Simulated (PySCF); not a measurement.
Identify the unknown among the candidates.

| technique | computed result |
| --- | --- |
| 1H NMR | chemical shifts (computed TMS as zero) by class: 7.64 (1 H), 6.71 (1 H), 6.59 (1 H), 2.86 (3 H) ppm [GIAO PBE0/pcSseg-1] |
| Rotational structure | rotational constants A, B, C: 2.247, 1.575, 0.931 GHz [GFN2-xTB] |
| NMR, other nuclei | isotropic shieldings of nuclei other than C and H, by class: -195 (1 N), -95 (1 N), -88 (1 N) ppm [GIAO PBE0/pcSseg-1] |
| 13C NMR | chemical shifts (computed TMS as zero) by class: 152.5 (1 C), 152.4 (1 C), 126.1 (1 C), 117.1 (1 C), 117.0 (1 C), 116.4 (1 C), 19.2 (1 C) ppm [GIAO PBE0/pcSseg-1] |

The electronic properties come from PySCF, for the isolated species, density fitting. Levels stand in brackets. Geometry: GFN2-xTB; no solvent, vibrations or thermal averaging. GFN2-xTB frequencies show an imaginary mode (20i cm⁻¹), so this geometry is no minimum at that level. No diffuse functions stand in pcSseg-1, which bears on an anion's orbital energies. NMR classes are plain means over equivalent atoms (diastereotopic ones count apart unless rotation or inversion swaps them), as if these changed places fast.

Question: Which candidate is it?
A. `Cc1ccc2[n-]nnc2c1`
B. `CC(C)(C)c1ccn[n-]1`
C. `Cc1cccc2[n-]nnc12`

Answer: C. It is `Cc1cccc2[n-]nnc12`. Numbering: `[CH3:1][c:2]1[cH:3][cH:4][cH:5][c:6]2[n-:7][n:8][n:9][c:10]12`. 7 carbons fall into 7 classes; from least to most shielded: ring-fusion aromatic carbon [C6] (152.5 ppm), ring-fusion aromatic carbon [C10] (152.4 ppm), substituted aromatic carbon [C2] (126.1 ppm), aromatic CH carbon [C3] (117.1 ppm), aromatic CH carbon [C4] (117.0 ppm), aromatic CH carbon [C5] (116.4 ppm), benzylic-type carbon [C1] (19.2 ppm). Hydrogen classes from least to most shielded: 1 H on an aromatic CH carbon, C5 (7.64 ppm), 1 H on an aromatic CH carbon, C4 (6.71 ppm), 1 H on an aromatic CH carbon, C3 (6.59 ppm), 3 H on a benzylic-type carbon, C1 (2.86 ppm, a mean of values up to 1.6 ppm apart in this geometry). The other shieldings belong to: -195 ppm, ring nitrogen [N8]; -95 ppm, two-coordinate ring nitrogen [N7]; -88 ppm, ring nitrogen [N9]. By its constants the optimised geometry is an asymmetric top.

The others, at the same levels:
- `Cc1ccc2[n-]nnc2c1` fails: its computed 13C shifts are 153.4 (1 C), 151.7 (1 C), 122.1 (1 C), 118.9 (1 C), 118.8 (1 C), 117.8 (1 C), 25.9 (1 C) ppm, 1H shifts are 7.77 (1 H), 7.65 (1 H), 6.64 (1 H), 2.48 (3 H) ppm and rotational constant A is 3.642 GHz (against 2.247 GHz).
- `CC(C)(C)c1ccn[n-]1` fails: it has 11 hydrogens where the 1H data count 6; its computed 13C shifts are 155.7 (1 C), 135.2 (1 C), 93.6 (1 C), 34.7 (3 C), 34.2 (1 C) ppm, 1H shifts are 7.13 (1 H), 5.61 (1 H), 1.32 (9 H) ppm and rotational constant A is 3.166 GHz (against 2.247 GHz).

Each candidate is one conformer, not necessarily the lowest. The conformers computed, where there is a choice (atom-mapped SMILES and torsion angles):
- `[CH3:1][C:2]([CH3:3])([CH3:4])[c:5]1[cH:6][cH:7][n:8][n-:9]1`: C1–C2–C5–C6 -121°

Run times: 3 timed runs behind this (PBE0/pcSseg-1 NMR shielding; inputs of 16 to 20 atoms) took 29 to 68 s of wall time each, on one thread of Arm Neoverse N1 or Arm Neoverse V1 (where recorded). Some hosts were shared with other jobs.
